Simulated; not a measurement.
Stepwise reaction of `C#C[SiH2]C#C` with hydrogen sulfide, as a gas-phase model of exchange steps in deposition or etching. ΔE in kJ/mol; ΔG adds harmonic PBE0-D4 terms to CCSD(T)/CBS, at 1 bar.

Program: an electronic-structure code. Geometries: PBE0-D4/def2-TZVP. ΔE: electronic, gas phase. CCSD(T)/CBS is the MP2 limit (def2-TZVPP, def2-QZVPP) plus CCSD(T) − MP2 in def2-TZVPP, frozen cores. This one scheme is used for every species. Functionals use def2-TZVPP. B3LYP here is the variant with VWN-RPA as its local correlation; programs differ in this. One conformer a species, not always the lowest.

```csv
step,reaction,PBE-D4,B3LYP-D4,ωB97M-V,CCSD(T)/CBS,ΔG(600 K)
2,`C#C[SiH2]S` + H₂S → `S[SiH2]S` + `C#C`,-25.6,-21.3,-24.1,-23.1,-11.1
```

Give the row of step 1, `C#C[SiH2]C#C` + H₂S → `C#C[SiH2]S` + `C#C`. (An estimate is asked.)

Computed: 
```json
{"step": "1", "reaction": "`C#C[SiH2]C#C` + H₂S → `C#C[SiH2]S` + `C#C`", "PBE-D4": "-21.3", "B3LYP-D4": "-17.8", "ωB97M-V": "-20.3", "CCSD(T)/CBS": "-19.4", "ΔG(600 K)": "-12.8"}
```

By hand: ΔE of the 2 steps together at CCSD(T)/CBS.

(-19.4) + (-23.1) = -42.5 kJ/mol, or -21.2 kJ/mol a step.

In ΔE the steps differ by no more than 3.7 kJ/mol. All are downhill at CCSD(T)/CBS. ΔG lies between -12.8 and -11.1 kJ/mol a step. PBE-D4 differs from CCSD(T)/CBS by -2.5 to -1.9 kJ/mol a step. Isolated molecules leave out the surface, adducts and barriers. Largest T1 diagnostic: 0.013.

Wall times of runs on species here (3 to 9 atoms): PBE-D4/def2-TZVPP single point (5 runs), 0.2 to 4.9 s each; B97M-V/def2-TZVPP single point (5 runs), 0.55 to 21 s each; PBE0-D4/def2-TZVP relaxation (5 runs), 0.6 to 41 s each; PBE0-D4/def2-TZVP vibrational analysis (5 runs), 2.9 s to 4.6 min each. They ran on 2 threads of Arm Neoverse V1 (where recorded). Some hosts were shared with other jobs. The program was a development build.
